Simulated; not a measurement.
Reactions of `[NH2][Zn][CH2]F`.

Gas-phase electronic energies from the program, PBE0-D4/def2-TZVP geometries. CBS: MP2 limit from def2 TZ/QZ plus the TZ coupled-cluster correction, frozen cores. This one scheme is used for every species. Functionals use def2-TZVPP. For Br, Se outer-core shells are correlated without core-valence functions, which leaves a few kJ/mol of doubt a bond. Scalar relativity is left out up to krypton. One conformer a species, not always the lowest.

| reaction | MP2/CBS(def2) (kcal/mol) | HF/CBS(def2) (kcal/mol) | ωB97X-V (kcal/mol) | CCSD(T)/CBS(def2) (kcal/mol) |
| --- | --- | --- | --- | --- |
| `[NH2][Zn][CH2]F` + `CC` → `C[CH2][Zn][NH2]` + `CF` | -2.3 | -0.4 | -0.3 | -1.4 |
| `[NH2][Zn][CH2]F` + HBr → `[NH2][Zn][Br]` + `CF` | -45.3 | -54.2 | -43.6 | -44.9 |
| `[NH2][Zn][CH2]F` + BH₃ → `[BH2][Zn][NH2]` + `CF` | -4.9 | -5.8 | -5.6 | -5.7 |
| `[NH2][Zn][CH2]F` + CH₄ → `C[CH2][Zn][NH2]` + H–F | -15.7 | -6.9 | -9.1 | -13.1 |
| `[NH2][Zn][CH2]F` + `[SiH3][SeH]` → `FC[Se][SiH3]` + `[NH2][ZnH]` | 2.1 | 1.8 | 1.5 | 2.2 |
| `[NH2][Zn][CH2]F` + NH₃ → `[NH2][Zn][NH2]` + `CF` | -12.8 | -13.9 | -11.1 | -11.8 |
| `[NH2][Zn][CH2]F` + `CC[SiH2]C` → `C[SiH2][Zn][NH2]` + `CCCF` | -8.9 | -12.4 | -10.3 | -10.1 |
| `[NH2][Zn][CH2]F` + `C[SiH2]N` → `C[SiH2]NCF` + `[NH2][ZnH]` | 0.0 | -3.7 | -2.9 | -0.8 |

Largest T1 diagnostic: 0.016, for `[NH2][ZnH]`.

Wall times of runs on species here (2 to 14 atoms): PBE0-D4/def2-TZVPP single point (20 runs), 0.15 to 7.5 s each; PBE0-D4/def2-TZVP vibrational analysis (18 runs), 1.2 s to 4.9 min each. They ran on 2 to 4 threads of various AMD EPYC, Arm Neoverse and Intel Xeon processors (where recorded). Some hosts were shared, and the program was a development build.
